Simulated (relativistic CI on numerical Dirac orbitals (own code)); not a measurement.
# Hs⁸⁴⁺: sensitivity of the levels to the model

Base calculation: Dirac-Coulomb-Breit CI, orbitals from a KLI potential per configuration, QED by a radiative potential, unscaled Slater integrals.

Configurations in the expansion (outside the closed core [Ne]): 3s²3p⁶3d⁶, 3s²3p⁵3d⁷, 3s²3p⁴3d⁸, 3s3p⁶3d⁷, 3p⁶3d⁸, 3s3p⁵3d⁸, 3s²3p⁶3d⁵4s, 3s²3p⁶3d⁵4p, 3s²3p⁴3d⁷4s, 3s²3p⁶3d⁵4d, 3s²3p⁵3d⁶4s, 3s²3p⁶3d⁵4f, 3s²3p⁴3d⁷4p, 3s²3p⁶3d⁴4s², 3s²3p⁵3d⁶4p, 3s²3p⁴3d⁷4d, 3s²3p⁶3d⁴4s4p, 3s3p⁵3d⁷4s, 3s²3p⁶3d⁵5s, 3s²3p⁵3d⁵4s², 3s3p⁶3d⁶4s, 3s²3p⁶3d⁵5p, 3s²3p⁶3d⁵5f, 3p⁶3d⁷4s, 3s3p⁶3d⁶4p, 3s3p⁶3d⁵4s², 3p⁶3d⁷4p, 3s²3p⁶3d⁵6s, 3p⁶3d⁶4s². Levels of other configurations are missing.

Variants: (1) configuration mixing switched off. Shifts of the energy above 3s²3p⁶3d⁶ ³F4, in eV, for the lowest level and the first level of each name with at least 55 % of one term (blank where a level changes its place among those of its configuration and J or its character, or is not in the variant):

| Level | Base | Δ(1) |
| --- | --- | --- |
| 3s²3p⁶3d⁶ ³F4 | 0.00 | 0.00 |
| 3s²3p⁶3d⁶ ³P0 | 50.50 | +2.12 |
| 3s²3p⁶3d⁶ ³H6 | 414.09 | -1.52 |
| 3s²3p⁶3d⁶ ³G5 | 415.88 | -1.19 |
| 3s²3p⁶3d⁶ ³F3 | 460.04 | +0.36 |
| 3s²3p⁶3d⁶ ³P1 | 461.01 | +0.60 |
| 3s²3p⁶3d⁶ ⁵D2 | 819.91 | -0.87 |
| 3s²3p⁶3d⁶ ⁵D0 | 824.01 | -0.65 |
| 3s²3p⁶3d⁶ ³H5 | 831.47 | -1.57 |
| 3s²3p⁶3d⁶ ¹I6 | 834.03 | -1.85 |
| 3s²3p⁶3d⁶ ¹S0 | 941.79 | +1.94 |
| 3s²3p⁵3d⁷ ³P°0 | 966.06 | -0.87 |
| 3s²3p⁵3d⁷ ³F°4 | 992.29 | -1.45 |
| 3s²3p⁵3d⁷ ⁵G°5 | 1361.98 | -1.76 |
| 3s²3p⁵3d⁷ ³I°7 | 1388.17 | -1.99 |
| 3s²3p⁵3d⁷ ³H°6 | 1412.41 | -1.26 |

At this charge energies of transitions that change n are usually good to better than 1 %, and those within a shell (Δn = 0) to a few per cent.

Ionisation energy from the two ground configurations alone: base 12045.2 eV. The NIST ASD value (theoretical) is 12040 eV.

LS names give the leading component of a level, which can be under half, so a name can repeat, a term be missing and a line seem to break the LS rules.

Run times: two timed runs behind this took 18 s of wall time each, on one thread (processor not recorded).
